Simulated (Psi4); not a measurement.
The aim was a calculation of COS (SMILES O=C=S), singlet, geometry from GFN2-xTB with MN15/pcseg-1 (Psi4).

Psi4 was given this input:
```
memory 2 GB

molecule mol {
0 1
O    -0.000000   -0.000000   -1.666869
C    -0.000000   -0.000000   -0.512825
S     0.000000    0.000000    1.025744
symmetry d2h
}

set {
  basis pcseg-1
  reference rks
}

energy('mn15')
print_variables()
```

Output, abridged:

```
Traceback (most recent call last):
  File "psi4", line 375, in <module>
  File "<string>", line 15, in <module>
  File "site-packages/psi4/driver/molutil.py", line 288, in geometry

RuntimeError:
Fatal Error: User specified point group (D2h) is not a subgroup of the highest detected point group (C2v(Z)). If this is because the symmetry increased, try to start the calculation again from the last geometry, after checking any symmetry-dependent input, such as DOCC.
The most recent 5 function calls were:

psi::PsiException::PsiException(std::__cxx11::basic_string<char, std::char_traits<char>, std::allocator<char> >, char const*, int)
psi::Molecule::update_geometry()

Printing out the relevant lines from the Psithon --> Python processed input file:
    from psi4.driver.wrapper_database import database, db, DB_RGT, DB_RXN
    from psi4.driver.wrapper_autofrag import auto_fragments
    psi4_io = core.IOManager.shared_object()
    core.set_memory_bytes(2000000000)

--> mol = geometry("""
    0 1
    O    -0.000000   -0.000000   -1.666869
    C    -0.000000   -0.000000   -0.512825
    S     0.000000    0.000000    1.025744
    symmetry d2h

!----------------------------------------------------------------------------------!
!                                                                                  !
! Fatal Error: User specified point group (D2h) is not a subgroup of the highest   !
!     detected point group (C2v(Z)). If this is because the symmetry increased,    !
!     try to start the calculation again from the last geometry, after checking    !
!     any symmetry-dependent input, such as DOCC.                                  !
! The most recent 5 function calls were:                                           !
! psi::PsiException::PsiException(std::__cxx11::basic_string<char,                 !
!     std::char_traits<char>, std::allocator<char> >, char const*, int)            !
! psi::Molecule::update_geometry()                                                 !
!                                                                                  !
!----------------------------------------------------------------------------------!
```

What went wrong, and how is it mended?

A point group was forced that the molecule lacks. The program stops before any SCF cycle: `Fatal Error: User specified point group (D2h) is not a subgroup of the highest`. Mend: drop the line.
```diff
-symmetry d2h
 }
```
The mended run converges to -511.29136 Eh.
